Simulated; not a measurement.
Consider the formal exchange of groups at a C–C bond: `C#CC[CH2][GeH3]` + `F[SiH2]F` → `C#C[SiH](F)F` + `C[CH2][GeH3]`.

Program: an electronic-structure code. Geometries: PBE0-D4/def2-TZVP. ΔE: electronic, gas phase. CCSD(T)/CBS adds triple-zeta CCSD(T) − MP2 to the extrapolated MP2 energy (def2 sets, frozen cores). This one scheme is used for every species. Functionals use def2-TZVPP. B3LYP here is the variant with VWN-RPA as its local correlation; programs differ in this. For Ge outer-core shells are correlated without core-valence functions, which leaves a few kJ/mol of doubt a bond. Scalar relativity is left out up to krypton. Each species was taken in one conformer, which may not be the lowest.

Task: Is it downhill or uphill in electronic energy at CCSD(T)/CBS, and by how much? (Estimate.)

Result: the program gave: Downhill: ΔE = -61.8 kJ/mol.

Task: What do these levels give: PBE-D4, r2SCAN-D4, PBE0-D4, B3LYP-D4, ωB97X-V, ωB97M-V, PBE, r2SCAN, PBE0, SCS-MP2/def2-TZVPP, SCS-MP2/def2-QZVPP, CCSD/CBS(def2)? (Estimate.)

Result: the program gave: PBE-D4 -57.1, r2SCAN-D4 -63.3, PBE0-D4 -56.8, B3LYP-D4 -60.4, ωB97X-V -57.1, ωB97M-V -60.5, PBE -57.4, r2SCAN -63.6, PBE0 -57.1, SCS-MP2/def2-TZVPP -60.1, SCS-MP2/def2-QZVPP -60.6, CCSD/CBS(def2) -61.4 kJ/mol.

Largest T1 diagnostic among the species: 0.013.

Wall-clock times of runs on species here (5 to 13 atoms): PBE0-D4/def2-TZVPP single point (4 runs), 0.6 to 2.7 s each on 2 to 4 threads, plus one NVIDIA H100 GPU for one of the runs; PBE0-D4/def2-TZVP vibrational analysis (3 runs), 4.1 to 96 s each on 2 to 4 threads. They ran on AMD EPYC 7R13 or Arm Neoverse V2 (where recorded). Some hosts and some GPUs were shared, and the program was a development build.
